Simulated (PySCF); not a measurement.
Gas-phase reaction: SbH₃ + C₂H₂ (acetylene) + CH₃COOH → Sb(CH₃)₃ + CO₂

Computed with PySCF and rigid-rotor harmonic-oscillator thermochemistry at 1 bar. † marks an energy on the PBE0/def2-TZVP geometry and frequencies; other levels use their own. MP2 freezes the core. All species are closed-shell singlets. B3LYP is the form with VWN-RPA correlation. Sb: scalar-relativistic def2 core potential, no spin-orbit coupling. MP2 isn't extrapolated to the basis-set limit; its ΔH°(298 K) is -313.1 kJ in def2-SVP and -337.7 kJ in def2-TZVPP. The harmonic model lacks anharmonicity and excited electronic states, which grow with temperature; levels with a mode under 35 cm⁻¹ are left out. Internal rotation in CH₃COOH is treated as a harmonic vibration of one conformer, which makes the entropy rough. Soft modes under 120 cm⁻¹ make the harmonic entropy rough for Sb(CH₃)₃.

```
level               ΔE electronic, kJ  ΔH°(298 K), kJ  ΔS°(298 K), J/K  ΔG°(1800 K), kJ
------------------  -----------------  --------------  ---------------  ---------------
B3LYP/def2-TZVP†                 -319            -290             -150              -28
MP2/def2-SVP†                    -343            -313             -150              -51
PBE/def2-SVP                     -340            -311             -147              -55
PBE/def2-TZVP†                   -347            -317             -150              -56
ωB97M-V/def2-TZVP†               -334            -305             -150              -43
ωB97X-V/def2-TZVP†               -347            -317             -150              -55
```
ΔH° is lowest at PBE/def2-TZVP† and highest at B3LYP/def2-TZVP†. No reference value is set beside these.
